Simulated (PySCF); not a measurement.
SMILES [OH][Al]([OH])[O][Si](C)(O)C (C2H9AlO4Si), singlet (GFN2-xTB optimised geometry):

```
17

Si     1.037     0.161     0.001
C      1.771     0.910    -1.579
C      1.768     0.907     1.584
O     -0.656     0.531     0.000
O      0.788    -1.408     0.000
Al    -1.029    -1.408     0.000
O     -1.746    -1.751    -1.442
O     -1.745    -1.752     1.442
H      1.766     1.995    -1.552
H      2.801     0.593    -1.696
H      1.224     0.589    -2.459
H      1.765     1.992     1.559
H      1.218     0.585     2.462
H      2.797     0.588     1.704
H     -1.037     1.408    -0.001
H     -1.711    -1.930    -2.368
H     -1.703    -1.927     2.368
```

Computed with PySCF 2.14.0 with PBE0/def2-SVP.

Task: What are the frontier orbital energies and the dipole moment?

Result: HOMO-2 -8.30 eV, HOMO-1 -7.90 eV, HOMO -7.60 eV, LUMO 0.76 eV, LUMO+1 1.52 eV; dipole moment 4.06 D.

On the same geometry PySCF with PBE/def2-SVP gives HOMO-2 -6.50 eV, HOMO-1 -6.09 eV, HOMO -5.90 eV, LUMO -0.12 eV, LUMO+1 0.61 eV; dipole moment 3.89 D.

Meta-Löwdin charges at PBE0/def2-SVP: Si1 1.25, C2 -0.58, C3 -0.58, O4 -0.67, O5 -0.84, Al6 1.16, O7 -0.75, O8 -0.75, H9 0.11, H10 0.12, H11 0.12, H12 0.11, H13 0.12, H14 0.12, H15 0.36, H16 0.34, H17 0.34.
